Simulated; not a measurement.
Reactions of C5H10O (`CC(=O)C(C)C`).

Calculated with an electronic-structure code (gas phase, PBE0-D4/def2-TZVP geometries, no zero-point term in ΔE). CCSD(T)/CBS adds triple-zeta CCSD(T) − MP2 to the extrapolated MP2 energy (def2 sets, frozen cores). This one scheme is used for every species, atoms too. DFT in def2-TZVPP. No spin–orbit coupling; open shells (•) take unrestricted orbitals. Spin–orbit coupling would lower the free atoms: a little for C, O. For Se outer-core shells are correlated without core-valence functions, so the limit isn't a true one: a few kJ/mol of doubt a bond, and 10 to 20 or more in all where bonds break to atoms. Scalar relativity is left out up to krypton. One conformer a species, not always the lowest.

```
                                                     reaction  MP2/CBS(def2) (kJ/mol)  PBE0-D4 (kJ/mol)  ωB97M-V (kJ/mol)  CCSD(T)/CBS(def2) (kJ/mol)
              `CC(=O)C(C)C` + `C=CCO` → `C=CCOC(C)=O` + `CCC`                     -49               -58               -56                         -50
               `CC(=O)C(C)C` → `CC(C)C=O` + `[CH2]` (triplet)                     473               457               463                         460
                                  `CC(=O)C(C)C` → `C=COC(C)C`                      89                86                85                          84
                        `CC(=O)C(C)C` + H₂ → `CCC(C)=O` + CH₄                     -64               -73               -71                         -68
                            `CC(=O)C(C)C` → 5 C• + 10 H• + O•                    6646              6603              6576                        6554
      `CC(=O)C(C)C` + `CO[SiH2]N` → `CN[SiH2]OC` + `CCC(C)=O`                      45                34                37                          40
             `CC(=O)C(C)C` + `[SiH2]` → `CC(C)[SiH]` + `CC=O`                      -7               -12                -3                           3
`CC(=O)C(C)C` + `C[SiH2][Se]C` → `CC[Se][SiH2]C` + `CC(C)C=O`                      20                23                24                          21
            `CC(=O)C(C)C` + `CC=O` → `CC(=O)C(C)C(C)=O` + CH₄                     -41               -42               -41                         -39
                        `CC(=O)C(C)C` + H₂ → `CC(C)C=O` + CH₄                     -40               -44               -44                         -43
```

Largest T1 diagnostic: 0.014, for `CC=O`.

Wall-clock times of runs on species here (2 to 18 atoms): PBE0-D4/def2-TZVPP single point (18 runs), 0.05 to 14 s each on 2 to 4 threads, plus one NVIDIA H100 GPU for 6 of the runs; wB97M-V/def2-TZVPP single point (18 runs), 0.15 to 20 s each on 2 to 4 threads, plus one NVIDIA H100 GPU for 6 of the runs; CCSD(T)/def2-TZVPP single point (18 runs), 0.1 s to 10 min each on 2 to 4 threads, plus one NVIDIA H100 GPU for 7 of the runs; PBE0-D4/def2-TZVP vibrational analysis (12 runs), 0.15 s to 3.9 min each on 2 to 4 threads, plus one NVIDIA H100 GPU for one of the runs. They ran on various AMD EPYC, Arm Neoverse and Intel Xeon processors (where recorded). Some hosts and some GPUs were shared with other jobs. The program was a development build.
